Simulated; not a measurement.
Input (wB97X-V/def2-TZVP):

Input:
```yaml
crystal:
  periodic: [false, false, false]
  atoms:
    - {symbol: O, position_ang: [0.00000000, 0.00000000, 0.00000000]}
    - {symbol: B, position_ang: [-1.16475675, -0.65077146, 0.00373208]}
    - {symbol: H, position_ang: [-1.67657657, -0.90969153, -1.04264628]}
    - {symbol: H, position_ang: [-1.64842851, -0.94805122, 1.05330018]}
    - {symbol: B, position_ang: [1.16475675, 0.65077146, -0.00373208]}
    - {symbol: H, position_ang: [1.15140749, 1.84376938, 0.01828126]}
    - {symbol: H, position_ang: [2.17359758, 0.01397338, -0.02893516]}
basis:
  gaussian:
    orbitals: def2-TZVP
hamiltonian:
  xc: {name: wB97X-V}
relax: {f_tol: 0.003, max_steps: 100}
```

Output:

```
Functional definition: wB97X-V
integrals: 0.04 GiB planned
665 factors; their error is unknown
integrals: 0.07 GiB planned
228 factors; integrals over basis functions are off by at most 1.7e-6 eV
mean field: 0.43 GiB planned
mean field evaluation 1: about -3463.5020 eV, gradient 4.2e1 eV
mean field evaluation 2: about -3462.5973 eV, gradient 5.0e1 eV
mean field evaluation 4: about -3466.3454 eV, gradient 4.3e-1 eV
mean field evaluation 8: about -3466.3483 eV, gradient 6.1e-3 eV
mean field -3466.34831981 eV, -127.3859511778 hartree, gradient 3.9e-5 eV, S^2 0.000000; 0 other end points of the search recorded, 0 dependent functions left out
the calculation of the forces begins
reference -3466.34831765 eV, -127.3859510984 hartree; 11, 11 occupied and 106, 106 virtual orbitals, 665 factors
relax step   1: F+E_penalty+E_count = -3466.34831981 eV  Δ(F+E_penalty+E_count) = +0.000e0 eV  max|allowed force component| = 1.259e-1 eV/Å  Δτ_max = 0.0000 Å  (26 SCF iters, accepted)
these checks for a lower state are left out or cut short: starts, cluster_reference, orbital_swaps, neighbouring_geometries, increment
integrals: 0.04 GiB planned
665 factors; their error is unknown
integrals: 0.07 GiB planned
228 factors; integrals over basis functions are off by at most 1.7e-6 eV
mean field: 0.43 GiB planned
mean field evaluation 16: about -3466.3483 eV, gradient 2.9e-4 eV
mean field -3466.35056051 eV, -127.3860335218 hartree, gradient 1.0e-5 eV, S^2 0.000000; 0 other end points of the search recorded, 0 dependent functions left out
the calculation of the forces begins
reference -3466.35055834 eV, -127.3860334423 hartree; 11, 11 occupied and 106, 106 virtual orbitals, 665 factors
relax step   2: F+E_penalty+E_count = -3466.35056051 eV  Δ(F+E_penalty+E_count) = -2.241e-3 eV  max|allowed force component| = 5.541e-2 eV/Å  Δτ_max = 0.0054 Å  (32 SCF iters, accepted)
these checks for a lower state are left out or cut short: starts, cluster_reference, orbital_swaps, neighbouring_geometries, increment
integrals: 0.04 GiB planned
665 factors; their error is unknown
integrals: 0.07 GiB planned
228 factors; integrals over basis functions are off by at most 1.7e-6 eV
mean field: 0.43 GiB planned
mean field -3466.35080999 eV, -127.3860426902 hartree, gradient 1.1e-5 eV, S^2 0.000000; 0 other end points of the search recorded, 0 dependent functions left out
the calculation of the forces begins
reference -3466.35080783 eV, -127.3860426107 hartree; 11, 11 occupied and 106, 106 virtual orbitals, 665 factors
relax step   3: F+E_penalty+E_count = -3466.35080999 eV  Δ(F+E_penalty+E_count) = -2.495e-4 eV  max|allowed force component| = 4.994e-3 eV/Å  Δτ_max = 0.0022 Å  (24 SCF iters, accepted)
these checks for a lower state are left out or cut short: starts, cluster_reference, orbital_swaps, neighbouring_geometries, increment
integrals: 0.04 GiB planned
665 factors; their error is unknown
integrals: 0.07 GiB planned
228 factors; integrals over basis functions are off by at most 1.7e-6 eV
mean field: 0.43 GiB planned
mean field evaluation 32: about -3466.3508 eV, gradient 2.5e-5 eV
mean field -3466.35081103 eV, -127.3860427285 hartree, gradient 2.5e-5 eV, S^2 0.000000; 0 other end points of the search recorded, 0 dependent functions left out
the calculation of the forces begins
reference -3466.35080887 eV, -127.3860426490 hartree; 11, 11 occupied and 106, 106 virtual orbitals, 665 factors
relax step   4: F+E_penalty+E_count = -3466.35081103 eV  Δ(F+E_penalty+E_count) = -1.041e-6 eV  max|allowed force component| = 1.058e-3 eV/Å  Δτ_max = 0.0002 Å  (19 SCF iters, accepted)
integrals: 0.04 GiB planned
665 factors; their error is unknown
integrals: 0.07 GiB planned
228 factors; integrals over basis functions are off by at most 1.7e-6 eV
mean field: 0.43 GiB planned
mean field -3466.35081103 eV, -127.3860427285 hartree, gradient 4.9e-5 eV, S^2 0.000000; 1 other end points of the search recorded, 0 dependent functions left out
the calculation of the forces begins
reference -3466.35080887 eV, -127.3860426490 hartree; 11, 11 occupied and 106, 106 virtual orbitals, 665 factors
Total energy: -3466.35080887 eV, -127.3860426490 hartree
Atom 0 at     0.000000     0.000000    -0.000000 Å, force    -0.000000    -0.000000    -0.000000 eV/Å
Atom 1 at    -1.169122    -0.653210     0.003746 Å, force    -0.001058    -0.000591     0.000003 eV/Å
Atom 2 at    -1.681133    -0.912093    -1.048214 Å, force     0.000501     0.000276     0.000138 eV/Å
Atom 3 at    -1.652835    -0.950657     1.058897 Å, force     0.000497     0.000281    -0.000142 eV/Å
Atom 4 at     1.169122     0.653210    -0.003746 Å, force     0.001058     0.000591    -0.000003 eV/Å
Atom 5 at     1.153166     1.851147     0.018393 Å, force    -0.000430    -0.000401    -0.000002 eV/Å
Atom 6 at     2.180801     0.011604    -0.029075 Å, force    -0.000567    -0.000156     0.000005 eV/Å
Dipole moment:    -0.000000    -0.000000     0.000000 e Å
```
